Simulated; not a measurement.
Reaction (formal exchange of groups at the Si–C bond): `C[SiH2]C1=C(F)C1` + `OC(O)Br` → `C[SiH2]C(O)O` + `FC1=C(Br)C1`

Program: an electronic-structure code. Geometries: PBE0-D4/def2-TZVP. ΔE: electronic, gas phase. CCSD(T)/CBS is the MP2 limit (def2-TZVPP, def2-QZVPP) plus CCSD(T) − MP2 in def2-TZVPP, frozen cores. DFT in def2-TZVPP. B3LYP here is the variant with VWN-RPA as its local correlation; programs differ in this. For Br outer-core shells are correlated without core-valence functions, which leaves a few kJ/mol of doubt a bond. Scalar relativity is left out up to krypton. One conformer a species, not always the lowest.

```tsv
level	ΔE (kcal/mol)	difference from CCSD(T)/CBS
PBE-D4	17.1	-1.4
r2SCAN-D4	19.3	0.8
PBE0-D4	18.1	-0.4
B3LYP-D4	18.2	-0.3
ωB97X-V	17.9	-0.6
ωB97M-V	18.6	0.1
B2PLYP	18.5	0.0
PBE	17.2	-1.3
r2SCAN	19.4	0.9
PBE0	18.1	-0.4
B3LYP	18.3	-0.2
HF/def2-TZVPP	21.0	2.5
MP2/def2-TZVPP	18.5	0.0
SCS-MP2/def2-TZVPP	18.0	-0.5
CCSD/def2-TZVPP	18.0	-0.5
CCSD(T)/def2-TZVPP	18.0	-0.5
HF/def2-QZVPP	21.0	2.5
MP2/def2-QZVPP	18.8	0.3
SCS-MP2/def2-QZVPP	18.3	-0.2
HF/CBS(def2)	21.0	2.5
MP2/CBS(def2)	19.0	0.5
CCSD/CBS(def2)	18.5	0.0
CCSD(T)/CBS	18.5	0
```

Largest T1 diagnostic among the species: 0.011.

In def2-TZVPP, CCSD(T) changes the Hartree–Fock value by −3.0 kcal/mol (the triples alone add −0.1 kcal/mol) and MP2 changes it by −2.5 kcal/mol. From PBE to PBE0 (25 % exact exchange), in def2-TZVPP and without D4, ΔE moves by +0.9 kcal/mol.

CCSD(T)/CBS has its own doubt, a few kJ/mol and more with outer-core shells, so smaller differences from it don't rank the levels.

Wall-clock times of runs on species here (7 to 13 atoms): PBE-D4/def2-TZVPP single point (4 runs), 1.9 to 3.4 s each; r2SCAN-D4/def2-TZVPP single point (4 runs), 3.1 to 6.5 s each; MP2/def2-QZVPP single point (4 runs), 17 to 37 s each; PBE0-D4/def2-TZVP vibrational analysis (2 runs), 2 to 4 min each. They ran on 2 to 4 threads of various Arm Neoverse and Intel Xeon processors. The hosts were shared, so the times are rough. The program was a development build.
